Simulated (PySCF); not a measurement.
MH for M along the sixth-period p block

PBE0 with double-zeta basis sets in PySCF, for the lowest determinant that a PBE0 search found; no spin–orbit coupling. De refers to high-spin ground-configuration atoms. A positive dipole means M(−)H(+).

```
 M               basis  state (unpaired electrons)  Re (Å)  ωe (cm⁻¹)  De (eV)  μ (D)
Tl            def2-SVP      singlet (closed shell)   1.917       1375     2.46  -1.24
Pb            def2-SVP               doublet (π ↑)   1.859       1604     2.39  -0.99
Bi  cc-pVDZ-PP/cc-pVDZ              triplet (π ↑↑)   1.804       1807     2.33  -0.63
At            def2-SVP      singlet (closed shell)   1.707       2171     3.00   0.19
```

The shortest bond is that of HAt (1.707 Å), the longest that of TlH (1.917 Å).

The rows differ in basis set, which adds steps of its own.

The state changes along the series, so neighbouring rows are not always alike in their bonding.

Spin–orbit coupling is left out, which matters for elements this heavy, above all for dissociation energies. States were picked by a PBE0 search and need not be the measured ground states.
